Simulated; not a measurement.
Es XV, 85 electrons, occupied as [Hg] 5f(5/2: 4, 7/2: 0) 6p(1/2: 1, 3/2: 0) (the NIST ground configuration).

Method: Dirac Kohn-Sham, PBE, spin-unpolarised, spherical densities, finite nucleus; Fermi nuclear charge, rms radius 5.85 fm (estimated from 0.836 A^(1/3) + 0.57 fm); computed with a radial shooting solver on a logarithmic mesh with Libxc functionals.

Energy parts (eV):
part                       energy
total                  -922845.55
kinetic                1179903.90
electron-nucleus      -2405815.73
Hartree                 317747.39
exchange-correlation    -14681.10

Orbitals (lengths in bohr, moments of r in powers of bohr):
| orbital | occ. | eigenvalue (eV) | <r^2> | small-component weight |
|---|---|---|---|---|
| 1s1/2 | 2 | -138852.2 | 0.0002116 | 1.51e-01 |
| 2s1/2 | 2 | -26898.10 | 0.003076 | 3.62e-02 |
| 2p1/2 | 2 | -26051.05 | 0.002077 | 3.65e-02 |
| 2p3/2 | 4 | -20502.29 | 0.003233 | 2.98e-02 |
| 3s1/2 | 2 | -7142.721 | 0.01996 | 1.26e-02 |
| 3p1/2 | 2 | -6746.850 | 0.01776 | 1.26e-02 |
| 3p3/2 | 4 | -5443.805 | 0.02379 | 1.06e-02 |
| 3d3/2 | 4 | -4818.550 | 0.01768 | 1.05e-02 |
| 3d5/2 | 6 | -4566.244 | 0.01926 | 1.00e-02 |
| 4s1/2 | 2 | -2087.335 | 0.09106 | 4.70e-03 |
| 4p1/2 | 2 | -1903.081 | 0.08984 | 4.61e-03 |
| 4p3/2 | 4 | -1550.314 | 0.1156 | 3.85e-03 |
| 4d3/2 | 4 | -1258.557 | 0.1127 | 3.64e-03 |
| 4d5/2 | 6 | -1195.498 | 0.1205 | 3.46e-03 |
| 4f5/2 | 6 | -811.4755 | 0.1094 | 3.12e-03 |
| 4f7/2 | 8 | -794.0270 | 0.1130 | 3.05e-03 |
| 5s1/2 | 2 | -674.3077 | 0.3687 | 1.65e-03 |
| 5p1/2 | 2 | -597.9434 | 0.3912 | 1.55e-03 |
| 5p3/2 | 4 | -504.9143 | 0.4961 | 1.28e-03 |
| 5d3/2 | 4 | -391.0904 | 0.5793 | 1.09e-03 |
| 5d5/2 | 6 | -376.5350 | 0.6161 | 1.04e-03 |
| 6s1/2 | 2 | -281.8951 | 1.377 | 5.64e-04 |
| 6p1/2 | 1 | -253.1675 | 1.532 | 5.15e-04 |
| 5f5/2 | 4 | -244.9076 | 0.8676 | 7.29e-04 |
| 5f7/2 | 0 | -242.0152 | 0.8906 | 7.12e-04 |
| 6p3/2 | 0 | -227.2886 | 1.870 | 4.42e-04 |

The highest occupied level is 5f5/2 at -244.91 eV. Summed over all electrons, <r^2> = 21.21 bohr^2, which gives a Langevin (diamagnetic) susceptibility term of -16.8 x 10^-6 cm^3/mol. The density falls to 0.001 e/bohr^3 at r = 2.26 bohr. The electron density at the nucleus is 1.12e+07 e/bohr^3.

The calculation behind this took 0.27 s on one thread (processor not recorded).
